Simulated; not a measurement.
Input (RI-MP2/def2-TZVPPD): A basis named .json is the Basis Set Exchange file of that set.

Input:
```yaml
crystal:
  periodic: [false, false, false]
  atoms:
    - {symbol: Na, position_ang: [-0.00000000, -0.00000000, -1.06477101]}
    - {symbol: O, position_ang: [0.00000000, 0.00000000, 1.19274953]}
    - {symbol: H, position_ang: [0.00000000, 0.00000000, 2.17048488]}
basis:
  gaussian:
    orbitals: def2-TZVPPD.json
    fitting: {mean_field: def2-universal-jkfit, correlation: def2-TZVPPD-RIFIT.json}
total_charge: 1
magnetization: {spin_polarized: true, initial_magnetization: 1}
correlation: {method: mp2, electrons: outside_noble_gas}
```

Output:

```
WARN dft: RAYON_NUM_THREADS=1 ignored (pool sized by the plan → 1); use --threads N
Functional definition: HF
integrals: 0.02 GiB planned
207 factors; integrals over basis functions are off by at most 9.0e-1 eV
239 factors; integrals over basis functions are off by at most 1.1e0 eV
mean field: 0.12 GiB planned
mean field evaluation 1: about -6448.1475 eV, gradient 3.7e1 eV
mean field evaluation 2: about -6451.4420 eV, gradient 1.8e1 eV
mean field evaluation 4: about -6452.3923 eV, gradient 2.3e-1 eV
mean field evaluation 8: about -6452.1887 eV, gradient 4.5e0 eV
mean field -6452.39283955 eV, -237.1210632646 hartree, gradient 2.2e-6 eV, S^2 0.756882; 2 other end points of the search recorded, 0 dependent functions left out
6 core orbitals not correlated
reference -6452.39283955 eV, -237.1210632646 hartree; 4, 3 occupied and 82, 83 virtual orbitals, 239 factors
second order -5.39619060 eV of doubles, -0.00000000 eV of singles
Total energy: -6457.78903015 eV, -237.3193696114 hartree
```
